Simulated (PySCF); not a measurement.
Task: Write Cartesian coordinates for InChI=1S/C8H14/c1-4-6-7-8(3)5-2/h2,4,6-7H2,1,3H3 as optimised with GFN2-xTB.

Result: 
```xyz
22
C8H14 angstrom
C      2.865    2.226    0.311
C      2.264    1.102    0.084
C      1.662   -0.026   -0.154
C      2.251   -1.343    0.268
C      0.321   -0.073   -0.846
C     -0.834   -0.151    0.158
C     -2.188   -0.194   -0.545
C     -3.343   -0.265    0.446
H      2.701    2.788    1.218
H      3.562    2.653   -0.394
H      3.221   -1.200    0.739
H      2.373   -1.991   -0.600
H      1.590   -1.844    0.974
H      0.194    0.821   -1.460
H      0.288   -0.945   -1.503
H     -0.792    0.719    0.817
H     -0.722   -1.043    0.778
H     -2.225   -1.064   -1.206
H     -2.299    0.698   -1.166
H     -3.265   -1.157    1.063
H     -4.296   -0.294   -0.079
H     -3.339    0.604    1.100
```

Any rigid rotation of these coordinates is as good. Atoms count from 1 in this order. Of the pairs four or more bonds apart, H13···H17 is among the closest relative to their van der Waals radii: 2.45 Å, 102 % of the sum of Bondi's values. The 7 C–C bonds span 1.295 Å (C1=C2, drawn double) to 1.532 Å (C5–C6, drawn single), a spread of 0.237 Å.

Bonds between heavy atoms (Å): C1=C2 1.295, C2=C3 1.300, C3–C4 1.504, C3–C5 1.509, C5–C6 1.532, C6–C7 1.526, C7–C8 1.524.

Computed geometry: GFN2-xTB, gas phase.

Point group: C1 (no symmetry element, even within 0.4 Å). Stationary, but not proved a minimum. The numbers are those of one conformer (C2–C3–C5–C6 -96°, C3–C5–C6–C7 180°, C5–C6–C7–C8 180°).

Time and hardware: the PBE0/pcSseg-1 NMR shielding run behind this (22 atoms in its input) needed 34 s on one thread (processor not recorded).
